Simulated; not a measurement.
Results of a calculation; reference values are marked as such.
Rf35+, configuration [Kr] 4d10 4f14 5s1 5p6 5d(3/2: 2, 5/2: 0) (not the ground configuration). Code: a radial shooting solver on a logarithmic mesh with Libxc functionals. Model: Dirac Kohn-Sham, relativistic LDA (MacDonald-Vosko exchange, VWN5 correlation), spin-unpolarised, spherical densities, finite nucleus; Fermi nuclear charge, rms radius 5.95 fm (estimated from 0.836 A^(1/3) + 0.57 fm).

Normalised radial functions P(r) = r R(r) (large component), r in bohr:

```
   r/bohr * 4d5/2, o 4f5/2, + 5p3/2 (the largest magnitude, 2.04, reaches the edge; | marks zero, & curves that meet)
 0.001787                             &
 0.002327                             &
 0.003006                             &+
 0.003914                             &+
 0.005097                             &+
 0.006637                             & +
 0.008573                             &  +
  0.01116                             o*  +
  0.01454                             o*   +
  0.01893                             o *   +
  0.02445                             o   *  +
  0.03184                             |o    *+
  0.04146                             |o  +     *
  0.05398                             +  o          *
  0.06973                       +     |    o           *
   0.0908                    +        |        o      *
   0.1182                     +       |        *     o
    0.154                         *   |+                   o
   0.2005          *                  |          +              o
    0.259  *                          |            +            o
   0.3372    *                        |+                   o
   0.4391              &              |            o
   0.5717       +               *     |     o
   0.7385              +             *| o
   0.9616                       +     &
    1.252                            +&
     1.63                             &
```

4d5/2: eigenvalue -2189.8 eV, 1 radial node at r = 0.143 bohr, <r> = 0.297 bohr, 90 % of the charge inside 0.437 bohr. 4f5/2: eigenvalue -1774.4 eV, 0 radial nodes, <r> = 0.275 bohr, 90 % of the charge inside 0.419 bohr. 5p3/2: eigenvalue -1276.4 eV, 3 radial nodes at r = 0.0537, 0.150, 0.343 bohr, <r> = 0.563 bohr, 90 % of the charge inside 0.787 bohr.

Run time: the calculation behind this took 0.3 s on one thread (processor not recorded).
